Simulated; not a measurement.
Reactions of `[CH3][GaH][SiH3]`.

Calculated with an electronic-structure code (gas phase, PBE0-D4/def2-TZVP geometries, no zero-point term in ΔE). CCSD(T)/CBS adds triple-zeta CCSD(T) − MP2 to the extrapolated MP2 energy (def2 sets, frozen cores). This one scheme is used for every species, atoms too. DFT in def2-TZVPP. No spin–orbit coupling; open shells (•) take unrestricted orbitals. Spin–orbit coupling would lower the free atoms: a little for F. Bonds to Ga, Ge are less sure, by a few kJ/mol each and by 10 to 20 or more in all where they break to atoms, as the def2 sets lack core-valence functions. Scalar relativity is left out up to krypton. One conformer a species, not always the lowest.

```csv
reaction,CCSD(T)/CBS(def2) (kcal/mol)
`[CH3][GaH][SiH3]` + `[OH][Al]([OH])[SH]` → `[OH][Al]([SH])[O][SiH3]` + `[CH3][GaH2]`,?
`[CH3][GaH][SiH3]` + F• → `[CH3][Ga][SiH3]`• + H–F,-57.9
`[CH3][GaH][SiH3]` + `[OH][Ga]([F])[F]` → `[F][Ga]([F])[O][SiH3]` + `[CH3][GaH2]`,-18.3
`[CH3][GaH][SiH3]` + `NC(O)(O)F` → `OC(O)(F)N[SiH3]` + `[CH3][GaH2]`,?
`[CH3][GaH][SiH3]` + `C[SiH](N)N` → `CN[SiH](C)N` + `[SiH3][GaH2]`,18.7
`[CH3][GaH][SiH3]` + `N[SiH3]` → `[SiH3][NH][GaH][SiH3]` + CH₄,?
`[CH3][GaH][SiH3]` + HCl → `[SiH3][GaH][Cl]` + CH₄,-35.4
`[CH3][GaH][SiH3]` + NH₃ → `[CH3][GaH][NH2]` + SiH₄,-10.0
`[CH3][GaH][SiH3]` + `[F][GeH3]` → `[CH3][GaH][GeH2][F]` + SiH₄,-5.2
`[CH3][GaH][SiH3]` + H₂ → `[CH3][GaH2]` + SiH₄,-0.1
```

Question: Fill in the missing values. (An estimate is asked.)

Answer: The calculation gave: `[CH3][GaH][SiH3]` + `[OH][Al]([OH])[SH]` → `[OH][Al]([SH])[O][SiH3]` + `[CH3][GaH2]`: -21.8 kcal/mol; `[CH3][GaH][SiH3]` + `NC(O)(O)F` → `OC(O)(F)N[SiH3]` + `[CH3][GaH2]`: -5.3 kcal/mol; `[CH3][GaH][SiH3]` + `N[SiH3]` → `[SiH3][NH][GaH][SiH3]` + CH₄: -21.0 kcal/mol.

Largest T1 diagnostic: 0.015, for `[OH][Ga]([F])[F]`.

Wall times of runs on species here (2 to 15 atoms): PBE0-D4/def2-TZVPP single point (24 runs), 0.05 to 6.5 s each on 2 to 4 threads; CCSD(T)/def2-TZVPP single point (24 runs), 0.1 s to 14 min each on 2 to 4 threads, plus one NVIDIA H100 GPU for 2 of the runs; PBE0-D4/def2-TZVP relaxation (24 runs), 0.15 to 98 s each on 2 to 4 threads; PBE0-D4/def2-TZVP vibrational analysis (19 runs), 0.15 s to 2.5 min each on 2 to 4 threads. They ran on various AMD EPYC, Arm Neoverse and Intel Xeon processors (where recorded). Some hosts and some GPUs were shared, and the program was a development build.
